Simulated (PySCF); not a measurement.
Ga2(mu-OMe)2(Cl)4 (C2H6Cl4Ga2O2), SMILES C[O][Ga]([Cl])[Cl].C[O][Ga]([Cl])[Cl] (of the two monomers; the molecule is their bridged dimer), neutral, multiplicity 1.

The structure is a stationary point at r2SCAN-D4/def2-SVP. The isomer is the one that the SMILES or the coordinates give; other isomers of the formula were not compared. Other conformers were not sampled.

The numbers are results of PBE0/def2-SVP run with PySCF, not measurements.

Symmetry labels are those of the subgroup C2h that the program uses (full group C2h).

Computed valence orbital energies around the gap with their symmetry:
```csv
orbital,symmetry,energy (eV)
HOMO−7,Bu,-9.43
HOMO−6,Ag,-9.39
HOMO−5,Bg,-9.29
HOMO−4,Au,-9.25
HOMO−3,Ag,-9.15
HOMO−2,Au,-9.13
HOMO−1,Bg,-8.97
HOMO,Bu,-8.96
LUMO,Ag,-1.12
LUMO+1,Au,-0.03
LUMO+2,Bu,0.13
LUMO+3,Ag,1.54
```
